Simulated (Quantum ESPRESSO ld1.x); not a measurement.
Question: The aim is neutral thorium in [Rn] 6d2 7s2. What will ld1.x (Quantum ESPRESSO 7.5) do with this input?

```
 &input
    zed=90.0,
    iswitch=1,
    rel=1,
    dft='PZ',
    config='[Rn] 6d2 7s2',
    dx=0.15,
    prefix='ld1',
    max_out_wfc=37,
    file_charge='ld1.rho',
 /
```

Answer: Inaccurate. The radial step is too large to integrate the orbitals; the run ends without a warning, but the energy is off by -0.563 hartree against the default mesh.

Output (excerpt):

```
     Program LD1 v.7.5 starts

     --------------------------- All-electron run ----------------------------

     scalar relativistic calculation

     atomic number is 90.00
     dft =PZ   lsd =0 sic =0 latt =0  beta=0.20 tr2=1.0E-14
     Exchange-correlation= PZ
                           (   1   1   0   0   0   0   0)
     mesh = 115 r(mesh) =  99.50325 a.u. xmin = -8.00 dx = 0.15000
     1 Ry =  13.60569312 eV, c = 137.03599908

     n l     nl                  e(Ry)          e(Ha)          e(eV)
     1 0     1S 1( 2.00)     -8083.9564     -4041.9782   -109987.8297
     2 0     2S 1( 2.00)     -1499.3431      -749.6715    -20399.6020
     2 1     2P 1( 6.00)     -1254.6439      -627.3220    -17070.3004
     3 0     3S 1( 2.00)      -375.9001      -187.9500     -5114.3810
     3 1     3P 1( 6.00)      -307.5403      -153.7701     -4184.2984
     4 0     4S 1( 2.00)       -94.5344       -47.2672     -1286.2063
     4 1     4P 1( 6.00)       -72.1585       -36.0793      -981.7667
     3 2     3D 1(10.00)      -246.3650      -123.1825     -3351.9663
     5 0     5S 1( 2.00)       -20.8905       -10.4452      -284.2297
     5 1     5P 1( 6.00)       -14.0317        -7.0158      -190.9109
     4 2     4D 1(10.00)       -49.0020       -24.5010      -666.7058
     6 0     6S 1( 2.00)        -3.4098        -1.7049       -46.3932
     5 2     5D 1(10.00)        -6.6807        -3.3404       -90.8960
     4 3     4F 1(14.00)       -24.2310       -12.1155      -329.6802
     6 1     6P 1( 6.00)        -1.7293        -0.8646       -23.5281
     6 2     6D 1( 2.00)        -0.2335        -0.1168        -3.1775
     7 0     7S 1( 2.00)        -0.3382        -0.1691        -4.6011

     final scf error:  9.9E-15 reached in  27 iterations

     Etot =  -52869.664632 Ry,  -26434.832316 Ha, -719328.432499 eV

     Ekin =   61622.156184 Ry,   30811.078092 Ha,  838412.146622 eV
     Encl = -133352.581402 Ry,  -66676.290701 Ha,-1814354.299720 eV
     Eh   =   19740.785015 Ry,    9870.392508 Ha,  268587.062926 eV
     Exc  =    -880.024429 Ry,    -440.012215 Ha,  -11973.342326 eV
```

Run on one thread of a shared host, so times are rough (Intel(R) Xeon(R) Processor @ 2.60GHz): 0.19 s of CPU time, 0.54 s wall, 27 iterations on 115 mesh points.
